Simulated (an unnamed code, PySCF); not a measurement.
The same groups moved round the core (silole methyl+methyl+methyl+methyl). Isolated molecules, 0 K electronic values unless said otherwise. Strings in code marks are SMILES. Quantity: electronic energy of isomers of C8H14Si relative to `CC1=C[Si](C)(C)C=C1C`. Level 1: PBE-D3(BJ)/def2-TZVP // B3LYP-D3(BJ)/def2-SVP (PySCF). Level 2: frozen-core CCSD(T)/cc-pVDZ // B3LYP-D3(BJ)/def2-SVP (unnamed code).

| case | level 1 (kcal/mol) | level 2 (kcal/mol) |
|---|---|---|
| `CC1=C[Si](C)(C)C(C)=C1` | 0.1 | 0.8 |
| `CC1=C(C)[Si](C)(C)C=C1` | 1.4 | withheld |
| `CC1=CC=C(C)[Si]1(C)C` | 1.4 | 2.4 |
| `CC1=C[Si@@H](C)C(C)=C1C` | 8.4 | 6.8 |
| `CC1=CC(C)=C(C)[Si@@H]1C` | 8.9 | 7.7 |
| `CC1=C(C)C(C)=C(C)[SiH2]1` | 17.4 | 13.7 |

Question: Fit level 2 = a + b·x to the 5 complete rows by least squares, with x = level 1 in kcal/mol. Give a, b and the rms residual, and predict the withheld value.

Answer: Means of the 5 rows: x̄ = 7.24, ȳ = 6.28 kcal/mol. Σ(x − x̄)² = 192.41 and Σ(x − x̄)(y − ȳ) = 140.13, so b = 0.728 and a = ȳ − b·x̄ = 1.01 kcal/mol. The rms residual is 0.27 kcal/mol. At x = 1.4 the line gives 2.0 kcal/mol. The run for `CC1=C(C)[Si](C)(C)C=C1` gave 2.1 kcal/mol, so the line is off by 0.1 kcal/mol, within twice the rms residual.

Codes: unnamed code, PySCF.
